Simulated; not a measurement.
Series GeH2MeX: vertical triplet (eV) at several levels, gas phase, relaxed structures. Core potentials for I in the def2 sets, no spin–orbit coupling. A dash marks a value that wasn't run or was left out as unsound. The structures are stationary points that may keep the symmetry of their start. Remarks come from the PBE and PBE0 runs and from stability tests at other levels; not every state was tested. HOMO above LUMO (over both spins in singlets and doublets, within one spin in higher multiplets; at PBE or PBE0), or a gap under 0.15 eV within one spin, warns that the state may not be the lowest or that an electron is smeared out.

| species | state | geometry | PBE-D4/def2-TZVP | r2SCAN-D4/def2-TZVP | PBE0-D4/def2-TZVP | remarks |
| --- | --- | --- | --- | --- | --- | --- |
| GeH2MeBr (CH5BrGe) | singlet | PBE0-D4/def2-SVP | – | 5.92 | 6.01 | gap within one spin near zero at PBE or PBE0 (triplet), HOMO above LUMO (triplet) |
| GeH2MeI (CH5GeI) | singlet | PBE0-D4/def2-SVP | 4.79 | 4.90 | 4.97 | gap within one spin near zero at PBE or PBE0 (triplet) |
| GeH2Me(vinyl) (C3H8Ge) | singlet | r2SCAN-D4/def2-SVP | 4.29 | 3.99 | 4.12 | – |
| GeH2Me(OMe) (C2H8GeO) | singlet | PBE-D4/def2-SVP | 5.92 | 6.13 | 6.27 | – |
| GeH2Me(NHMe) (C2H9GeN) | singlet | PBE0-D4/def2-SVP | 5.21 | 5.28 | 5.43 | – |
| GeH2Me(OiPr) (C4H12GeO) | singlet | PBE0-D4/def2-SVP | 6.04 | 6.29 | 6.47 | – |
| GeH2MePh (C7H10Ge) | singlet | PBE0-D4/def2-SVP | 4.24 | 4.06 | 4.18 | – |
| GeH2Me(NMeEt) (C4H13GeN) | singlet | B3LYP-D4/def2-SVP | 5.13 | 5.26 | 5.40 | – |

Over the 7 species that have every level, the mean is 5.09 at PBE-D4/def2-TZVP, 5.13 at r2SCAN-D4/def2-TZVP, 5.26 at PBE0-D4/def2-TZVP.

Time and hardware: 76 timed runs behind this (inputs of 8 to 19 atoms) needed 1 to 45 s of wall time each (median 8 s), on 2 to 4 threads of various AMD EPYC, Arm Neoverse and Intel Xeon processors, plus one NVIDIA H100 GPU for 9 of the runs. Of these: PBE-D4/def2-SVP relaxation, 6 s on 4 threads; r2SCAN-D4/def2-SVP relaxation, 29 s on 4 threads. This isn't a like-for-like benchmark. The hosts and some GPUs were shared, so the times are rough. The program was a development build.
